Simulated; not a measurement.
Ti XVIII, configuration 1s1 2s2 2p1 3s1 (not the ground configuration). All-electron calculation, Dirac Kohn-Sham, PBE, spin-unpolarised, spherical densities, point nucleus; open shells fill j = l - 1/2 first. Program: a radial shooting solver on a logarithmic mesh with Libxc functionals.

Unscreened Slater integrals over Kohn-Sham orbitals (cm^-1). Large and small components are both included. Empty in this configuration: 2p3/2.

integral           value
F0(3s1/2,3s1/2)   289660
F0(3s1/2,2p1/2)   379390
G1(3s1/2,2p1/2)    39648
F0(3s1/2,2s1/2)   369490
G0(3s1/2,2s1/2)    31614
F0(3s1/2,1s1/2)   432800
G0(3s1/2,1s1/2)    22936
F0(3s1/2,2p3/2)   378850
G1(3s1/2,2p3/2)    39541
F0(2p1/2,2p1/2)   823140
F0(2p1/2,2s1/2)   742850
G1(2p1/2,2s1/2)   412520
F0(2p1/2,1s1/2)  1112600
G1(2p1/2,1s1/2)   212590
F0(2p1/2,2p3/2)   819460
G2(2p1/2,2p3/2)   390990
F0(2s1/2,2s1/2)   693230
F0(2s1/2,1s1/2)   971490
G0(2s1/2,1s1/2)    97883
F0(2s1/2,2p3/2)   740300
G1(2s1/2,2p3/2)   413820
F0(1s1/2,1s1/2)  3022800
F0(1s1/2,2p3/2)  1101000
G1(1s1/2,2p3/2)   210360
F0(2p3/2,2p3/2)   815840
F2(2p3/2,2p3/2)   391560

Cost: the calculation behind this took 0.06 s on one thread (processor not recorded).
